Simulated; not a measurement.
Question: Fl, configuration [Rn] 5f14 6d9 7s2 7p3 (a chosen configuration; the ground configuration is not known). Calculated with a radial shooting solver on a logarithmic mesh with Libxc functionals: scalar-relativistic Kohn-Sham, SCAN, spin-unpolarised, spherical densities, finite nucleus; meta-GGA in the generalised Kohn-Sham scheme; Fermi nuclear charge, rms radius 6.1 fm (estimated from 0.836 A^(1/3) + 0.57 fm). Some entries of the table are withheld. Estimate them.

orbital  occ.  eigenvalue (eV)  r(max) (bohr)
1s          2              (1)       0.005005
2s          2        -41555.40        0.03305
2p          6        -30794.61        0.03106
3s          2        -11211.73        0.09608
3p          6        -8343.406         0.1053
3d         10        -6663.533        0.08761
4s          2        -3246.625         0.2134
4p          6        -2318.589            (2)
4d         10        -1677.288         0.2433
4f         14        -1092.295         0.2051
5s          2        -862.5928         0.4246
5p          6        -553.8554         0.4891
5d         10        -318.0388         0.5363
6s          2        -165.9380         0.8369
5f         14        -103.5870         0.5869
6p          6         -81.7370          1.015
6d          9         -20.7087          1.282
7s          2         -17.8429          1.868
7p          3          -4.4480          2.682

Answer: 
(1) 1s eigenvalue (eV): -202023.0
(2) 4p r(max) (bohr): 0.2403

Time and hardware: the run behind this needed 0.17 s on one thread (processor not recorded).
